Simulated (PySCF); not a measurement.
CH$_{5}$AlO$_{2}$ (SMILES [CH3][Al]([OH])[OH]), singlet, geometry from GFN2-xTB (such geometries of metal compounds can be far from the true shape). Base run: DF-M062X/6-311++G** in PySCF.

The PySCF input:
```python
from pyscf import gto, scf, dft
import numpy

mol = gto.M(
    atom='''
Al    0.077495    0.072760    0.005579
C    -1.429124   -1.224157   -0.136255
H    -1.103574   -2.145534   -0.615245
H    -2.255784   -0.816331   -0.712402
H    -1.800166   -1.498175    0.849291
O    -0.039166    1.511442   -0.787356
H    -0.099529    2.338246   -1.240171
O     1.375252   -0.372392    0.916601
H     2.137670   -0.591536    1.429574
''',
    basis='6-311++g**',
    charge=0,
    spin=0,
    verbose=4,
)
print('smallest overlap eigenvalue', numpy.linalg.eigvalsh(mol.intor('int1e_ovlp'))[0])

mf = dft.RKS(mol)
mf.xc = 'm062x'
mf = mf.density_fit(auxbasis='def2-universal-jkfit')
mf.kernel()
```

Variants of this job, named by their change. Each threshold variant calls `scf.addons.remove_linear_dep_(mf, threshold=t, lindep=t)`, so the trigger `lindep` is set to the same value as the threshold:

| change | ΔE vs base (µEh) | basis functions | orbitals kept | dipole (D) | SCF cycles | outcome |
|---|---|---|---|---|---|---|
| base | 0.0 | 131 | 131 | 0.87 | 10 | converged |
| remove_linear_dep_ threshold = 1e-2 | - | 131 | - | - | 50 | not converged |
| remove_linear_dep_ threshold = 1e-5 | 0.0 | 131 | 131 | 0.87 | 10 | converged |
| cart = on | -2117 | 135 | 135 | 0.87 | 10 | converged |
| remove_linear_dep_ threshold = 1e-3 | - | 131 | - | - | 50 | not converged |
| remove_linear_dep_ threshold = 1e-4 | 0.0 | 131 | 131 | 0.87 | 10 | converged |
| remove_linear_dep_ threshold = 1e-6 | 0.0 | 131 | 131 | 0.87 | 10 | converged |
| remove_linear_dep_ threshold = 1e-8 | 0.0 | 131 | 131 | 0.87 | 10 | converged |
